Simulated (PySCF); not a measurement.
From one molecule to another.

First species: Se(OMe)F5, CH3F5OSe.
SMILES: `CO[Se](F)(F)(F)(F)F`

Second species: C4H5N.
SMILES with atom numbers: `[N:1]#[C:2][CH:3]1[CH2:4][CH2:5]1` (hydrogens: H6 on C3; H7, H8 on C4; H9, H10 on C5)

Cartesian coordinates in Å at the PBE0-D3(BJ)/def2-SVP level; atoms count from 1:
```
atom  x, y, z in Å
N1     2.8098   -0.3133   -0.1403
C2     1.7029   -0.2018    0.1837
C3     0.3261   -0.0624    0.5750
C4    -0.7595   -0.6616   -0.2897
C5    -0.5953    0.8176   -0.2376
H6     0.1732   -0.0840    1.6583
H7    -0.4432   -1.1859   -1.1942
H8    -1.6029   -1.1185    0.2330
H9    -0.1647    1.3217   -1.1057
H10   -1.3218    1.4115    0.3218
```

Levels: B3LYP/def2-SVPD for dipole moment, HOMO energy, LUMO energy, HOMO–LUMO gap, static isotropic polarisability and electronic spatial extent ⟨r²⟩ about the centre of nuclear charge; TDDFT B3LYP/def2-SVPD for lowest singlet excitation; TDA B3LYP/def2-SVPD for lowest triplet excitation (Tamm–Dancoff); PBE0-D3(BJ)/def2-SVP for rotational constant A and rotational constant C. Geometries: PBE0-D3(BJ)/def2-SVP. Each species is one conformer at its optimised geometry, gas phase, non-relativistic unless stated. Electronic properties by PySCF.

```json
{"property": "dipole moment", "column X": "3.15 D", "column Y": "4.38 D"}
{"property": "HOMO energy", "column X": "-9.68 eV", "column Y": "-8.37 eV"}
{"property": "LUMO energy", "column X": "-3.82 eV", "column Y": "-0.04 eV"}
{"property": "HOMO–LUMO gap", "column X": "5.86 eV", "column Y": "8.33 eV"}
{"property": "lowest singlet excitation", "column X": "4.58 eV", "column Y": "6.95 eV"}
{"property": "lowest triplet excitation (Tamm–Dancoff)", "column X": "4.20 eV", "column Y": "6.07 eV"}
{"property": "static isotropic polarisability", "column X": "52.2 au", "column Y": "49.9 au"}
{"property": "electronic spatial extent ⟨r²⟩ about the centre of nuclear charge", "column X": "939 bohr²", "column Y": "409 bohr²"}
{"property": "rotational constant A", "column X": "2.222 GHz", "column Y": "16.026 GHz"}
{"property": "rotational constant C", "column X": "1.526 GHz", "column Y": "3.264 GHz"}
```

Q: Which column belongs to which species?

A: Column X is the first species and column Y the second. The first has 11 atoms and 96 electrons, the second 10 and 36.

Q: How does each property change from the first species to the second?

A: dipole moment +1.23 D; HOMO energy +1.31 eV; LUMO energy +3.78 eV; HOMO–LUMO gap +2.47 eV; lowest singlet excitation +2.37 eV; lowest triplet excitation (Tamm–Dancoff) +1.87 eV; static isotropic polarisability -2.3 au; electronic spatial extent ⟨r²⟩ about the centre of nuclear charge -530 bohr²; rotational constant A +13.804 GHz; rotational constant C +1.738 GHz.

On the first: No computed singlet falls in the visible range (750 to 380 nm, 1.65 to 3.26 eV); S1 lies 1.32 eV above its blue end. In atomic units the dipole is 1.24 e·bohr (1 au = 2.5417 D). The calculation is non-relativistic and has no spin–orbit coupling, an omission that weighs most on selenium.

On the second: The principal polarisabilities are 41.9, 43.7 and 64.1 au; their mean is the isotropic value. No computed singlet falls in the visible range (750 to 380 nm, 1.65 to 3.26 eV); S1 lies 3.69 eV above its blue end.

Wall-clock times with 10 to 11 atoms in the input: TDDFT B3LYP/def2-SVPD (2 runs), 23 to 48 s each; PBE0-D3(BJ)/def2-SVP geometry optimisation (2 runs), 15 s to 1.8 min each. They ran on one thread of AMD EPYC 9R45 or Intel Xeon Platinum 8488C. Each time covers all that its run computed. The hosts were shared with other jobs, which can slow a run.
